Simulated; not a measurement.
The numbers below are computed, except where a source is named.
Question: Ac0.25+, configuration [Rn] 5f0.75 6d1 7s1 (fractional occupations, a model configuration). Code: a radial shooting solver on a logarithmic mesh with Libxc functionals. Model: Dirac Kohn-Sham, PBEsol, spin-unpolarised, spherical densities, finite nucleus; open shells are shared between the two j in proportion to 2j + 1; Fermi nuclear charge, rms radius 5.6697 fm. Some entries of the table are withheld. Estimate them.

| orbital | occ. | eigenvalue (hartree) | r(max) (bohr) |
|---|---|---|---|
| 1s1/2 | 2 | -3921.965 | 0.008620 |
| 2s1/2 | 2 | -723.3304 | 0.05106 |
| 2p1/2 | 2 | -697.3564 | 0.03672 |
| 2p3/2 | 4 | -578.0021 | 0.04527 |
| 3s1/2 | 2 | -180.3201 | 0.1439 |
| 3p1/2 | 2 | -168.3861 | 0.1334 |
| 3p3/2 | 4 | -141.1365 | 0.1505 |
| 3d3/2 | 4 | -121.7680 | 0.1160 |
| 3d5/2 | 6 | -116.1432 | 0.1206 |
| 4s1/2 | 2 | -44.76219 | 0.3211 |
| 4p1/2 | 2 | -39.41862 | 0.3172 |
| 4p3/2 | 4 | -32.43509 | 0.3508 |
| 4d3/2 | 4 | (1) | 0.3393 |
| 4d5/2 | 6 | (2) | 0.3492 |
| 4f5/2 | 6 | -11.16795 | 0.2998 |
| 4f7/2 | 8 | -10.84175 | 0.3042 |
| 5s1/2 | 2 | -9.58305 | 0.6752 |
| 5p1/2 | 2 | -7.56692 | 0.6976 |
| 5p3/2 | 4 | -5.99780 | 0.7701 |
| 5d3/2 | 4 | (3) | 0.8445 |
| 5d5/2 | 6 | (4) | 0.8692 |
| 6s1/2 | 2 | (5) | 1.469 |
| 6p1/2 | 2 | -0.93941 | 1.620 |
| 6p3/2 | 4 | -0.69921 | 1.822 |
| 7s1/2 | 1 | -0.18822 | 3.773 |
| 6d3/2 | 0.4 | -0.13157 | 2.645 |
| 6d5/2 | 0.6 | -0.11843 | 2.780 |
| 5f5/2 | 0.321429 | -0.02325 | (6) |
| 5f7/2 | 0.428571 | -0.01176 | (7) |

Answer: 
(1) 4d3/2 eigenvalue (hartree): -23.79255
(2) 4d5/2 eigenvalue (hartree): -22.49743
(3) 5d3/2 eigenvalue (hartree): -3.05138
(4) 5d5/2 eigenvalue (hartree): -2.82487
(5) 6s1/2 eigenvalue (hartree): -1.49195
(6) 5f5/2 r(max) (bohr): 1.274
(7) 5f7/2 r(max) (bohr): 1.310

Time and hardware: the run behind this took 1.7 s of wall time on one thread (processor not recorded).
